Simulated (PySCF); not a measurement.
# C₆ coefficients of unlike pairs at PBE0

Calculated with PySCF 2.14 from the dipole response of each species, C₆(A,B) = (3/π) ∫ α_A(iu) α_B(iu) du, in atomic units, from isotropic polarisabilities. For ions this is the dispersion term alone; charge-induced terms of lower order in 1/R come first.

```json
{"species": "P²⁺", "configuration": "[Ne] 3s2 3p1 (2P)", "basis": "aug-cc-pwCVTZ (8s7p5d3f)", "relativity": "none", "α (bohr³)": "9.283", "C₆ (like pair)": "33.59"}
{"species": "Cd³⁺", "configuration": "[Kr] 4d9 (2D)", "basis": "aug-cc-pVTZ-PP with one added diffuse shell each of s, p, d, f, g type with ECP28MDF (7s7p6d4f3g)", "relativity": "core potential", "α (bohr³)": "3.687", "C₆ (like pair)": "16.24"}
{"species": "Ra", "configuration": "[Rn] 7s2 (1S)", "basis": "aug-cc-pVTZ-X2C (10s9p7d4f)", "relativity": "spin-free X2C", "α (bohr³)": "258.0", "C₆ (like pair)": "5237"}
{"species": "O", "configuration": "[He] 2s2 2p4 (3P)", "basis": "x2c-TZVPPall with one added diffuse shell each of s, p, d type (6s4p3d1f)", "relativity": "spin-free X2C", "α (bohr³)": "5.289", "C₆ (like pair)": "16.01"}
```

(1) Estimate C₆ for O with Cd³⁺.

No spin-orbit coupling is included.

The other pairs:

```
     pair     C₆
Cd³⁺, P²⁺  20.22
  Ra, P²⁺  334.2
 Ra, Cd³⁺  162.1
    O, Ra  205.9
   O, P²⁺  22.67
```

Answers

(1) The integral gives 15.27. The combination rule 2 C_A C_B / (C_A α_B/α_A + C_B α_A/α_B) gives 15.09 and the geometric mean 16.12.
